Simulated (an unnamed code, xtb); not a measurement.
## Isomers of C3H9NSi3 in order of energy

10 gas-phase structures of C3H9NSi3, from a drawn sample of its isomers (lower ones may exist). Each was relaxed with GFN2-xTB; where two conformers were screened, the lower at r2SCAN-D4/def2-SVP is listed:

A. `N#C/C(=C/[SiH3])[SiH2][SiH3]`, a singlet
B. `N#C/C=C/[SiH]([SiH3])[SiH3]`, a singlet
C. `N#C[C@@H]1C[Si@H]1[SiH2][SiH3]`, a singlet
D. `C=C(C#N)[SiH]([SiH3])[SiH3]`, a singlet
E. `N#C[Si@H]1CC[SiH2][SiH2]1`, a singlet
F. `N#C/C=C\[SiH]([SiH3])[SiH3]`, a singlet
G. `N#C[SiH2]C1[SiH2]C[SiH2]1`, a singlet
H. `C=C(C#N)[SiH2][SiH2][SiH3]`, a singlet
I. `N#C[C@@H]1[SiH2]C[SiH2][SiH2]1`, a singlet
J. `N#C[Si@H]1C[SiH2]C[SiH2]1`, a singlet

Make a reasoned guess at their ranking by r2SCAN-D4/def2-SVP single-point energy.

Calculated order at r2SCAN-D4/def2-SVP: J (0.0), I (9.1), E (11.4), G (12.1), H (44.7), F (44.8), D (44.8), B (45.1), C (48.3), A (49.5) kcal/mol. Less than 1 kcal/mol parts E and G; H and F; F and D; D and B, so the order within those pairs means little.

Energies above the lowest of each column, in kcal/mol; the last columns are at B3LYP/def2-SVP geometries and were run for some of them only (a dash: not run or not comparable):

| structure | GFN2-xTB | HF/STO-3G | r2SCAN-D4/def2-SVP | B3LYP/def2-SVP | CCSD(T)/def2-SVP + ΔMP2/def2-TZVPP |
| --- | --- | --- | --- | --- | --- |
| J | 13.3 | 0.0 | 0.0 | 0.0 | 0.0 |
| I | 0.0 | 17.2 | 9.1 | 9.4 | 11.2 |
| E | 16.4 | 9.0 | 11.4 | 10.2 | 13.4 |
| G | 19.8 | 25.7 | 12.1 | 11.1 | 8.4 |
| H | 23.3 | 69.8 | 44.7 | – | – |
| F | 24.1 | 70.0 | 44.8 | – | – |
| D | 23.0 | 69.9 | 44.8 | – | – |
| B | 24.5 | 68.5 | 45.1 | – | – |
| C | 28.6 | 74.6 | 48.3 | – | – |
| A | 15.1 | 72.0 | 49.5 | – | – |

CCSD(T)/def2-SVP + ΔMP2/def2-TZVPP puts J lowest of those it was run on; GFN2-xTB picks I. CCSD(T)/def2-SVP + ΔMP2/def2-TZVPP orders those it was run on as J (0.0), G (8.4), I (11.2), E (13.4) kcal/mol. Some further structures that were screened fall inside this span and aren't listed. Flexible structures stand in one conformer each, not always the lowest. Frequencies (GFN2-xTB) were run for E, G, I, J alone. The ΔMP2 step shifts differences by up to 4.8 kcal/mol, which makes them less sure. ΔMP2 is the change of the MP2 energy from the smaller to the larger basis.

Over these structures GFN2-xTB departs from r2SCAN-D4/def2-SVP by 13.1 kcal/mol on average once a common shift is removed. The r2SCAN-D4/def2-SVP energy: about 1.9 s on a shared host (unnamed code).

Hardware used for the timed runs behind this: 4 threads of Arm Neoverse V2. The machines were shared, and the unnamed code was a development build.
